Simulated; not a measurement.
Th18+, configuration [Xe] 4f14 5d4.

All-electron calculation, non-relativistic Kohn-Sham, TPSS, spin-polarised, spherical densities, point nucleus; open shells are filled with parallel spins first (spin-orbit coupling, left out, can overturn this in heavy ions); meta-GGA in the generalised Kohn-Sham scheme; relativity is left out, which matters for an element this heavy. Program: a radial shooting solver on a logarithmic mesh with Libxc functionals.

Energy parts (Ry):
part                        energy
total                  -48512.2702
kinetic                 48503.5930
electron-nucleus      -113187.4866
Hartree                 16983.4329
exchange-correlation     -811.8095

Orbitals (lengths in bohr, moments of r in powers of bohr; r(max) is where P^2 peaks; r(90%) holds 90 % of the orbital's charge):
| orbital | occ. | eigenvalue (Ry) | r(max) | r(90%) | <1/r> |
|---|---|---|---|---|---|
| 1s up | 1 | -7083.448 | 0.01116 | 0.0298 | 89.46 |
| 1s down | 1 | -7083.449 | 0.01116 | 0.0298 | 89.46 |
| 2s up | 1 | -1244.121 | 0.06038 | 0.108 | 21.19 |
| 2s down | 1 | -1244.043 | 0.06038 | 0.108 | 21.19 |
| 2p up | 3 | -1203.239 | 0.04676 | 0.0957 | 21.23 |
| 2p down | 3 | -1203.181 | 0.04676 | 0.0957 | 21.23 |
| 3s up | 1 | -330.3686 | 0.1634 | 0.255 | 8.329 |
| 3s down | 1 | -330.3426 | 0.1634 | 0.255 | 8.330 |
| 3p up | 3 | -310.5500 | 0.1532 | 0.247 | 8.290 |
| 3p down | 3 | -310.5218 | 0.1532 | 0.247 | 8.290 |
| 3d up | 5 | -273.7075 | 0.1196 | 0.222 | 8.236 |
| 3d down | 5 | -273.6525 | 0.1196 | 0.222 | 8.236 |
| 4s up | 1 | -101.2605 | 0.3570 | 0.534 | 3.763 |
| 4s down | 1 | -101.2240 | 0.3571 | 0.534 | 3.761 |
| 4p up | 3 | -92.17787 | 0.3539 | 0.539 | 3.684 |
| 4p down | 3 | -92.13177 | 0.3541 | 0.539 | 3.683 |
| 4d up | 5 | -75.33361 | 0.3418 | 0.549 | 3.531 |
| 4d down | 5 | -75.26528 | 0.3420 | 0.548 | 3.531 |
| 4f up | 7 | -52.13170 | 0.2917 | 0.556 | 3.290 |
| 4f down | 7 | -52.04939 | 0.2917 | 0.555 | 3.293 |
| 5s up | 1 | -40.40128 | 0.7281 | 1.05 | 1.802 |
| 5s down | 1 | -39.96159 | 0.7260 | 1.05 | 1.808 |
| 5p up | 3 | -36.76868 | 0.7475 | 1.09 | 1.731 |
| 5p down | 3 | -36.32278 | 0.7457 | 1.09 | 1.735 |
| 5d up | 4 | -30.30838 | 0.7906 | 1.18 | 1.587 |
| 5d down | 0 | -29.86564 | 0.7903 | 1.18 | 1.587 |

The highest occupied level is 5d up at -412.37 eV. Summed over all electrons, <r^2> = 13.90 bohr^2, which gives a Langevin (diamagnetic) susceptibility term of -11 x 10^-6 cm^3/mol. The spin density at the nucleus is -5.365 e/bohr^3 (1s -0.023, 2s -1.652, 3s -1.233, 4s 1.878, 5s -4.334). The electron density at the nucleus is 5.259e+05 e/bohr^3. The density falls to 0.001 e/bohr^3 at r = 1.87 bohr. For comparison, the ionisation energy in NIST's Atomic Spectra Database is 424 eV (theoretical). In exact Kohn-Sham theory the highest level is minus the ionisation energy, but local and semilocal functionals leave it too shallow, through self-interaction and a potential that decays too fast; potentials with the right tail come closer. Virial ratio -V/T = 2.00018.

Cost: the run behind this took 0.23 s on one thread (processor not recorded).
